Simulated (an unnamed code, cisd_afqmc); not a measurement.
System: AlOH3, charge 0, singlet.
wB97X-D3(BJ)/def2-SVP geometry:
```xyz
5

O      0.9112    -0.4674    -0.4133
Al    -0.3418     0.2330     0.3542
H     -0.3559    -0.2504    -1.3332
H     -1.1924     0.0598    -1.3641
H     -1.2969     0.9001     1.3988
```

Total energies in cc-pV(D+d)Z, 12 correlated electrons, 6 frozen orbitals. UHF or UKS for unpaired electrons; spin-orbit terms are left out. Correlated methods leave the cores frozen. No relativity. The Monte Carlo rows (phaseless AFQMC, CISD trial, step 0.005/hartree) carry one-sigma bars that omit the constraint's bias. Outlying blocks are dropped, and bars are widened where a walk drifts. Over all cases where full CI ran beside it in this data, AFQMC minus full CI had a median of +0.1 mEh and passed +0.4 mEh in a tenth of the cases. The T1 diagnostic of H3AlO (saddle point or complex, singlet) reaches 0.028 in the sets run.

```tsv
method	program	energy (Eh)	minus AFQMC/CISD (mEh)
HF	unnamed code	-318.43477	318.5 ± 0.3
MP2	unnamed code	-318.73009	23.2 ± 0.3
CCSD	unnamed code	-318.74128	12.0 ± 0.3
CCSD(T)	unnamed code	-318.75177	1.5 ± 0.3
AFQMC/CISD	cisd_afqmc	-318.7533 ± 0.0003	0.0
```

The unnamed code is a first-principles code.
